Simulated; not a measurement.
```yaml
crystal:
  periodic: [false, false, false]
  atoms:
    - {symbol: Cu, position_ang: [0.000628, 0.004756, -1.576208]}
    - {symbol: C, position_ang: [-0.001970, -0.001838, 0.285452]}
    - {symbol: N, position_ang: [0.652926, 0.837007, 1.146449]}
    - {symbol: C, position_ang: [0.418118, 0.532299, 2.477849]}
    - {symbol: C, position_ang: [-0.424843, -0.549561, 2.473934]}
    - {symbol: N, position_ang: [-0.657948, -0.846004, 1.140355]}
    - {symbol: H, position_ang: [1.245714, 1.598751, 0.816446]}
    - {symbol: H, position_ang: [0.857319, 1.094141, 3.306917]}
    - {symbol: H, position_ang: [-0.865089, -1.116507, 3.298964]}
    - {symbol: H, position_ang: [-1.250268, -1.605764, 0.804984]}
    - {symbol: N, position_ang: [0.004603, 0.012134, -3.387222]}
    - {symbol: C, position_ang: [0.008174, 0.016947, -4.589195]}
    - {symbol: S, position_ang: [0.012626, 0.023620, -6.198726]}
basis:
  gaussian: {orbitals: def2-mTZVP}
total_charge: 1
magnetization: {spin_polarized: true, initial_magnetization: 1}
hamiltonian: {xc: {name: r2SCANh}, dispersion: d3bj}
output: {forces: true}
```

```sh
$ dft run in.yaml --threads 4 --pin off --events-out ev --progress --plain --max-ram 4787MiB
```

Output, abridged:

```
Warning: the engine holds no damping parameters fitted to this dispersion correction and functional, so the run takes those fitted to r2scanh beside the three-body term, which d3bj leaves out (hamiltonian.dispersion, under Limitations)
Functional definition: r2SCANh
1868 factors; integrals over basis functions are off by at most 1.2e-3 eV
mean field evaluation 1: about -64113.8279 eV, gradient 1.0e2 eV
mean field evaluation 2: about -62836.3878 eV, gradient 4.5e2 eV
mean field evaluation 4: about -64140.7805 eV, gradient 3.5e1 eV
mean field evaluation 8: about -64147.9269 eV, gradient 1.5e1 eV
mean field evaluation 16: about -64148.8106 eV, gradient 3.0e-1 eV
mean field evaluation 32: about -64148.8559 eV, gradient 2.3e-1 eV
mean field evaluation 64: about -64148.7701 eV, gradient 5.0e0 eV
mean field evaluation 96: about -64148.8524 eV, gradient 3.4e-1 eV
mean field -64148.85654847 eV, -2357.4269964995 hartree, gradient 2.2e-7 eV, S^2 0.771384; 7 other end points of the search recorded, 0 dependent functions left out
reference -64148.85656915 eV, -2357.4269972596 hartree; 47, 46 occupied and 153, 154 virtual orbitals, 1868 factors
Total energy: -64148.96711747 eV, -2357.4310598354 hartree
Atom 0 at     0.000628     0.004756    -1.576208 Å, force     0.000202     0.001856    -0.541016 eV/Å
Atom 1 at    -0.001970    -0.001838     0.285452 Å, force    -0.000293    -0.004759     1.614929 eV/Å
Atom 2 at     0.652926     0.837007     1.146449 Å, force    -0.144484    -0.186899    -0.093375 eV/Å
Atom 3 at     0.418118     0.532299     2.477849 Å, force    -0.123273    -0.154860    -0.226328 eV/Å
Atom 4 at    -0.424843    -0.549561     2.473934 Å, force     0.123716     0.156628    -0.225119 eV/Å
Atom 5 at    -0.657948    -0.846004     1.140355 Å, force     0.144280     0.187107    -0.092055 eV/Å
Atom 6 at     1.245714     1.598751     0.816446 Å, force    -0.265090    -0.341045     0.257623 eV/Å
Atom 7 at     0.857319     1.094141     3.306917 Å, force    -0.249830    -0.319191    -0.500086 eV/Å
Atom 8 at    -0.865089    -1.116507     3.298964 Å, force     0.250259     0.322091    -0.498050 eV/Å
Atom 9 at    -1.250268    -1.605764     0.804984 Å, force     0.264723     0.339699     0.259143 eV/Å
Atom 10 at     0.004603     0.012134    -3.387222 Å, force     0.006362     0.006956    -1.947144 eV/Å
Atom 11 at     0.008174     0.016947    -4.589195 Å, force    -0.005340    -0.005202     1.470604 eV/Å
Atom 12 at     0.012626     0.023620    -6.198726 Å, force    -0.001230    -0.002381     0.520876 eV/Å
Dipole moment:    -0.000994    -0.003204     0.906520 e Å
```

Hardware: 4 threads of AMD EPYC 9B45 on a shared host. Wall time 27 s, peak host memory 1.2 GiB.

The dipole of an ion depends on the origin.
